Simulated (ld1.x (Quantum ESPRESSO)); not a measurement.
Building the PAW potential for europium (Eu) (LDA (PZ), scalar-relativistic).

| Quantity | Value |
| --- | --- |
| Element | Eu |
| Generator | ld1.x (Quantum ESPRESSO) 7.5 |
| Type | PAW |
| Functional | LDA (PZ) |
| Relativity | scalar-relativistic |
| Frozen core | [Kr] 4d10 |
| Valence charge | 17 |
| Reference configuration | 4f7 5s2 5p6 5d0 6s0 6p0 (charge +2) |
| Partial waves | 5s (bound): rcut 1.95, rcutus 2.70 bohr; 6s (bound, empty): rcut 1.95, rcutus 2.70 bohr; 5p (bound): rcut 2.05, rcutus 2.75 bohr; 6p (bound, empty): rcut 2.05, rcutus 2.75 bohr; 5d (bound, empty): rcut 1.70, rcutus 2.30 bohr; 5d channel at 1.6 Ry: rcut 1.70, rcutus 2.30 bohr; 4f (bound): rcut 0.90, rcutus 1.00 bohr; 4f channel at -0.2 Ry: rcut 0.90, rcutus 1.00 bohr |
| Local potential | all-electron potential smoothed inside 2.25 bohr (lloc = -1) |
| Core correction | Bessel-smoothed model core inside 0.70 bohr |
| Augmentation charge | BESSEL, radius 0.75 bohr |

All-electron outer shells of the reference configuration (LDA (PZ), scalar-relativistic, ld1.x):

| shell | level (eV) | outermost node (bohr) | outermost maximum (bohr) |
| --- | --- | --- | --- |
| 4p | -271.25 | 0.30 | 0.55 |
| 4d | -148.21 | 0.27 | 0.57 |
| 5s | -58.47 | 0.67 | 1.23 |
| 5p | -37.46 | 0.72 | 1.39 |
| 4f | -16.44 | – | 0.60 |
| 6s | -13.98 | 1.64 | 3.14 |
| 5d | -13.79 | 0.82 | 2.00 |
| 6p | -9.76 | 1.94 | 3.84 |

What the tests gave:

* Configuration tests: test run stopped at test 1 of 9 (negative rho)
* Lowest eigenvalue of the overlap operator: -174.36 (d channel); it is negative, so in a basis up to 400 Ry S is not positive definite and the file is unfit for use

The ghost test of this file was not conclusive. Its overlap operator is not positive definite in a basis up to 400 Ry (lowest eigenvalue p -0.41, d -174.36), so the file is unfit for use: the generalised eigenproblem breaks down once the basis is large enough, and its test numbers describe a broken file.

Generation and tests took about 1.7 s on one core of a shared server CPU.
